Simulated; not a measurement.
Input:

Input:
```yaml
crystal:
  periodic: [false, false, false]
  atoms:
    - {symbol: C, position_ang: [2.76360376, 0.18186567, -0.01957524]}
    - {symbol: C, position_ang: [1.44116201, -0.40264300, 0.46095758]}
    - {symbol: C, position_ang: [0.24637463, 0.28809892, -0.19276969]}
    - {symbol: C, position_ang: [-1.08223957, -0.29081374, 0.28414728]}
    - {symbol: C, position_ang: [-2.27426626, 0.40166472, -0.37724041]}
    - {symbol: O, position_ang: [-3.51350637, -0.08018395, 0.08685744]}
    - {symbol: H, position_ang: [2.86197227, 0.06806956, -1.09700751]}
    - {symbol: H, position_ang: [3.60120569, -0.32226860, 0.45667283]}
    - {symbol: H, position_ang: [2.82039592, 1.24178370, 0.21827999]}
    - {symbol: H, position_ang: [1.36950477, -0.29572587, 1.54556767]}
    - {symbol: H, position_ang: [1.41165311, -1.47032340, 0.23123341]}
    - {symbol: H, position_ang: [0.31747235, 0.18187497, -1.27809754]}
    - {symbol: H, position_ang: [0.27694239, 1.35562029, 0.03648782]}
    - {symbol: H, position_ang: [-1.16783089, -0.17921863, 1.36719994]}
    - {symbol: H, position_ang: [-1.11683682, -1.36067854, 0.05545463]}
    - {symbol: H, position_ang: [-2.20598029, 0.29298400, -1.47042340]}
    - {symbol: H, position_ang: [-2.27103714, 1.46779882, -0.13876531]}
    - {symbol: H, position_ang: [-3.55000322, -1.03151660, -0.06309811]}
basis:
  gaussian:
    orbitals: def2-TZVP
hamiltonian:
  xc: b3lyp
  dispersion: d3bj
relax: {f_tol: 0.002, max_steps: 150}
```

Task: Predict the final energy.

Result: -273.11489 Eh (B3LYP-D3(BJ)/def2-TZVP). The basis has 258 functions.
